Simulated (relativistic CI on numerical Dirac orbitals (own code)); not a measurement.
## Sensitivity of the levels of Pu³²⁺ to α

Calculated at this level of theory: Dirac-Coulomb-Breit CI, KLI orbitals optimised for each configuration, derivatives by finite differences, unscaled Slater integrals, QED left out (own radial code, finite nucleus).

Configurations in the expansion (outside the closed core [Kr] 4d10): 4f14 5s2, 4f14 5s 5p, 4f14 5p2, 4f14 5s 5d, 4f14 5d2, 4f14 5s 5f, 4f12 5s2 5p2, 4f13 5s2 5p. Levels of other configurations are missing.

With x = (α/α₀)² − 1 an excitation energy changes as ω = ω₀ + qx; K = 2q/ω₀ is the relative enhancement. Terms are leading LS components, so labels can repeat.

Lowest level 4f14 5s2 1S_0.

```
           Level  ω₀ (cm⁻¹)    q (cm⁻¹)      K
4f14 5s 5p 3P°_0     522523      131400  0.503
4f14 5s 5p 3P°_1     566855      145900  0.515
   4f14 5p2 3P_0    1188090      291400  0.491
4f14 5s 5p 3P°_2    1201036     1.1e+06   1.83
4f14 5s 5p 1P°_1    1298012   1.082e+06   1.67
   4f14 5p2 3P_1    1825408   1.241e+06   1.36
   4f14 5p2 1D_2    1834084   1.238e+06   1.35
4f13 5s2 5p 3D_3    1885724  -1.412e+06   -1.5
4f13 5s2 5p 3G_4    1890005  -1.412e+06  -1.49
4f13 5s2 5p 3G_3    1989719  -1.319e+06  -1.33
4f13 5s2 5p 3F_2    2000236  -1.307e+06  -1.31
 4f14 5s 5d 3D_1    2144666   1.143e+06   1.07
 4f14 5s 5d 3D_2    2164709    1.15e+06   1.06
```

At this charge energies of transitions that change n are usually good to better than 1 %, and those within a shell (Δn = 0) to a few per cent.
